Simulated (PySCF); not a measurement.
The PySCF input:
```python
from pyscf import gto, scf, ci

mol = gto.Mole()
mol.atom = '''
    C    -0.65581910    1.47443797   -1.21466416
    Si   -0.06314066   -0.07709093   -0.27769055
    C     1.51624336   -0.77988421   -1.08271036
    C    -1.43721760   -1.39878350   -0.23934351
    S     0.39453478    0.48170308    1.73515090
    H    -0.89939338    1.23332074   -2.24460081
    H    -1.54195054    1.89709658   -0.75084446
    H     0.11073349    2.24341738   -1.22277179
    H     1.87634128   -1.65065181   -0.54318165
    H     1.32639151   -1.07675845   -2.10938335
    H     2.31359264   -0.04286782   -1.08894708
    H    -1.70011851   -1.71096520   -1.24515718
    H    -2.33442814   -1.01686300    0.23830482
    H    -1.11899547   -2.27832619    0.31214292
'''
mol.basis = '6-31g*'
mol.spin = 1
mol.verbose = 4
mol.build()

mf = scf.UHF(mol)
mf.kernel()

myci = ci.CISD(mf)
myci.kernel()
print('E(CISD) = %.10f' % myci.e_tot)
```

What does this run give for the SCF-reference dipole moment, SCF-reference HOMO energy, SCF-reference <S^2>, number of basis functions, nuclear repulsion energy, SCF-reference Mulliken (on the basis functions themselves) charges in atom order?


```json
{
 "SCF-reference dipole moment": "2.23 D",
 "SCF-reference HOMO energy": "-9.58 eV",
 "SCF-reference <S^2>": "0.757",
 "number_of_basis_functions": "96",
 "nuclear_repulsion_energy": "285.9853 Eh",
 "SCF-reference Mulliken (on the basis functions themselves) charges in atom order": "C1 -0.81, Si2 1.04, C3 -0.80, C4 -0.80, S5 -0.30, H6 0.19, H7 0.19, H8 0.19, H9 0.19, H10 0.18, H11 0.19, H12 0.18, H13 0.19, H14 0.19"
}
```

These values belong to the state on which the SCF converged, which isn't shown to be the lowest.
